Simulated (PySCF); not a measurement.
Species: Cu(NCMe)(OMe), C3H6CuNO (singlet state).
Cartesian coordinates in Å at the PBE0-D3(BJ)/def2-SVP level; atoms count from 1:
```
atom  x, y, z in Å
Cu1    0.0678   -0.3432   -0.8719
N2     0.0751   -0.4378    0.9502
C3     0.0722   -0.4907    2.1055
C4     0.0671   -0.5592    3.5507
H5     0.0510   -1.6100    3.8751
H6    -0.8237   -0.0518    3.9489
H7     0.9668   -0.0735    3.9560
O8     0.0679   -0.3637   -2.6507
C9    -0.0739    0.7104   -3.4893
H10   -1.0344    1.2681   -3.3722
H11   -0.0497    0.3878   -4.5545
H12    0.7293    1.4810   -3.3967
```

The closed-shell ground state was solved at several levels (PySCF, density fitting, gas phase, non-relativistic).

```tsv
level	basis functions	HOMO (eV)	LUMO (eV)	gap (eV)	dipole (D)
B3LYP/def2-SVPD	185	-5.16	-1.08	4.08	9.78
PBE0/pcSseg-1 (pcSseg-2 on Cu)	188	-5.15	-0.65	4.50	9.69
PBE/pcSseg-1 (pcSseg-2 on Cu)	188	-3.94	-1.53	2.41	8.41
B3LYP/pcSseg-1 (pcSseg-2 on Cu)	188	-4.95	-0.89	4.06	9.48
```

What might PBE/pcJ-1 (pcSseg-1 on Cu) (240 basis functions) give for the same quantities?

HOMO -3.85 eV, LUMO -1.51 eV, gap 2.34 eV, dipole 8.49 D.

Over all these levels, which gives the widest orbital gap and which the narrowest?

PBE0/pcSseg-1 (pcSseg-2 on Cu) (global hybrid, 25 % exact exchange) has the widest, 4.50 eV, and PBE/pcJ-1 (pcSseg-1 on Cu) (GGA) the narrowest, 2.34 eV. Functional and basis both differ between the two, so the spread mixes both effects.

In the pcSseg-1 (pcSseg-2 on Cu) basis, how does the gap go with the fixed share of exact exchange?

PBE (0 %) 2.41 eV; B3LYP (20 %) 4.06 eV; PBE0 (25 %) 4.50 eV. Each rise in the share widens the gap here.

How far do the dipole and the HOMO energy spread over the levels?

The dipole runs from 8.41 to 9.78 D (mean 9.17 D) and the HOMO from -5.16 to -3.85 eV.

Wall time of the runs with 12 atoms in the input: B3LYP/pcSseg-1 Cu:pcSseg-2 NMR shielding, 24 s; PBE/pcSseg-1 Cu:pcSseg-2 NMR shielding, 34 s; PBE0/pcSseg-1 Cu:pcSseg-2 NMR shielding, 34 s; PBE/pcJ-1 Cu:pcSseg-1 indirect spin-spin coupling, 41 s; TDDFT B3LYP/def2-SVPD, 44 s. They ran on one thread of Arm Neoverse V2. Each time covers all that its run computed. The hosts were shared with other jobs.
